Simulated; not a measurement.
A set of 12 reactions (ligand exchange), with CCSD(T)/CBS values in kJ/mol:

```csv
reaction,ΔE
`C[N](C)[Hf]([Cl])([N](C)C)[N](C)C` + `CCO` → `CC[O][Hf]([Cl])([N](C)C)[N](C)C` + `CNC`,-69.3
`NC[SiH2]Cl` + `BNCC` → `BN(CC)[SiH2]Cl` + CH₃NH₂,-53.8
`[InH2][BH][TeH]` + CH₃NH₂ → `C[NH][InH2]` + `B[TeH]`,-16.9
`F[SiH2]OBS` + `N[SiH](O)F` → `O[SiH](F)NBS` + `O[SiH2]F`,8.2
`[SiH3][NH][AlH][SiH2]Cl` + `CO[SiH2]S` → `CO[SiH2]S[SiH2]Cl` + `[AlH2][NH][SiH3]`,-68.3
`BCC(C)C` + `N=CF` → `BN=CF` + `CC(C)C`,-110.9
`F[SiH2][CH2][SnH2][F]` + `C=N` → `C=N[SiH2]F` + `[CH3][SnH2][F]`,-35.6
`CC[SiH2][SiH2]F` + `N[SiH](O)O` → `O[SiH](O)N[SiH2]F` + `CC[SiH3]`,-89.4
`NC[SiH2]S` + `BNC` → `BN(C)[SiH2]S` + CH₃NH₂,-46.9
`NC[SiH2]Cl` + `CO[SiH2]S` → `CO[SiH2]S[SiH2]Cl` + CH₃NH₂,-76.0
`CN([SiH2]Cl)[SiH2]Cl` + HBr → `Cl[SiH2]Br` + `CN[SiH2]Cl`,-25.8
`C=[N][AlH][NH2]` + `O[SiH2][SiH3]` → `[NH2][AlH][O][SiH2][SiH3]` + `C=N`,-99.4
```

Program: an electronic-structure code. Geometries: PBE0-D4/def2-TZVP. ΔE: electronic, gas phase. CBS: MP2 limit from def2 TZ/QZ plus the TZ coupled-cluster correction, frozen cores. This one scheme is used for every species. Functionals use def2-TZVPP. B3LYP here is the variant with VWN-RPA as its local correlation; programs differ in this. def2 core potentials past Kr. For Br, Hf, In, Sn, Te outer-core shells are correlated without core-valence functions, which leaves a few kJ/mol of doubt a bond. Scalar relativity is left out up to krypton. One conformer a species, not always the lowest.

**Question.** Give the mean, mean absolute and largest difference (level minus CCSD(T)/CBS, kJ/mol) for: PBE0-D4, B3LYP-D4, ωB97X-V, ωB97M-V, PBE, r2SCAN, B3LYP, HF/def2-TZVPP, MP2/def2-TZVPP, MP2/def2-QZVPP, SCS-MP2/def2-QZVPP, HF/CBS(def2), MP2/CBS(def2), CCSD/CBS(def2). (Estimate.)

**Answer.** The calculation gave: 
```
             level  mean  mean absolute  largest
           PBE0-D4   2.5            6.1     12.9
          B3LYP-D4  -1.5            4.2    -14.9
           ωB97X-V   0.4            2.7     -6.7
           ωB97M-V  -0.5            2.9     -5.1
               PBE   4.6           11.4     22.0
            r2SCAN  -0.1            5.0    -13.8
             B3LYP   0.3            9.5    -18.4
     HF/def2-TZVPP  -3.4            7.3    -21.3
    MP2/def2-TZVPP  -2.7            4.1    -10.3
    MP2/def2-QZVPP  -3.2            4.0    -12.2
SCS-MP2/def2-QZVPP  -2.9            3.0     -7.9
      HF/CBS(def2)  -3.6            7.7    -21.7
     MP2/CBS(def2)  -3.3            4.1    -13.3
    CCSD/CBS(def2)   0.1            1.6     -3.8
```

The largest T1 diagnostic in the set is 0.016, for `C[NH][InH2]` (customary mark 0.02).

CCSD(T)/CBS is a level of theory with its own doubt, and the functionals carry their triple-zeta basis error, so these figures describe this set and don't rank the functionals.

Wall-clock times of runs on species here (2 to 29 atoms): PBE0-D4/def2-TZVPP single point (41 runs), 0.5 to 14 s each on 2 to 11 threads, plus one NVIDIA H100 GPU for 6 of the runs; B97M-V/def2-TZVPP single point (31 runs), 1.4 to 14 s each on 2 to 11 threads, plus one NVIDIA H100 GPU for 2 of the runs; CCSD(T)/def2-QZVPP single point (8 runs), 6.5 s to 7.5 min each on 2 threads, plus one NVIDIA H100 GPU for 4 of the runs; PBE0-D4/def2-TZVP vibrational analysis (29 runs), 3.5 s to 4.3 min each on 2 to 4 threads, plus one NVIDIA H100 GPU for one of the runs. They ran on various AMD EPYC, Arm Neoverse and Intel Xeon processors (where recorded). Some hosts and some GPUs were shared with other jobs. The program was a development build.
